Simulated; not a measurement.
The dubnium ion Db4+, configuration [Hg] 5f14 6p5.75 6d1 7s0.25 (fractional occupations, a model configuration). Calculated with a radial shooting solver on a logarithmic mesh with Libxc functionals: Dirac Kohn-Sham, BP86, spin-unpolarised, spherical densities, finite nucleus; open shells fill j = l - 1/2 first; Fermi nuclear charge, rms radius 5.96 fm (estimated from 0.836 A^(1/3) + 0.57 fm).

Radial electron density D(r) = 4 pi r^2 rho(r):

r (bohr)  D(r) (e/bohr)
0.001661          82.83
0.002269          109.3
0.0031            137.5
0.004235          162.4
0.005786          177.2
0.007904          176.4
0.0108            162.8
0.01464           152.6
0.01999           165.6
0.02731           197.8
0.03732           208.0
0.05098           180.6
0.06965           178.9
0.09515           209.9
0.13              174.7
0.1776            141.5
0.2426            160.0
0.3314            102.4
0.4528            60.92
0.6186            58.39
0.8451            37.61
1.155             19.83
1.577             8.152
2.155             2.109
2.944            0.3599
4.022           0.03576
5.494          0.001194

D(r) has 5 maxima, at r = 0.00663, 0.0344, 0.0982, 0.235, 0.536 bohr, and minima at 0.0149, 0.0603, 0.171, 0.475 bohr, inside which lie 2.17, 10.67, 30.39, 63.73 electrons.

Cost: the calculation behind this needed 0.21 s on one thread (processor not recorded).
